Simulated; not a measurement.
Family: Lindqvist polyoxometalates. Gas-phase values, no solvent. Each species was relaxed from one start; no search for lower structures was made at this level. Multiplicities of some members were assumed. In the def2 sets, heavy atoms carry core potentials.

The HOMO from two functionals at the same geometries (PBE-D3(BJ)/def2-SVP), both: PBE-D3(BJ)/def2-SVP and PBE0-D3(BJ)/def2-SVP.

| species | PBE-D3(BJ)/def2-SVP (eV) |
|---|---|
| [W6O19]2- | -1.07 |
| [ReW5O19]- | -4.90 |
| [(CH3O)NbW5O18]2- | -0.74 |
| [(CH3O)TaW5O18]2- | -0.72 |

### Question
What does PBE0-D3(BJ)/def2-SVP give for each?

### Answer

- [W6O19]2-: -2.64
- [ReW5O19]-: -6.46
- [(CH3O)NbW5O18]2-: -2.31
- [(CH3O)TaW5O18]2-: -2.29
Over these rows, drawn at random from the members with no instability flagged (it was tested for open shells, ions and some series alone), PBE minus PBE0-D3(BJ): mean +1.56 eV, from +1.56 eV to +1.56 eV.
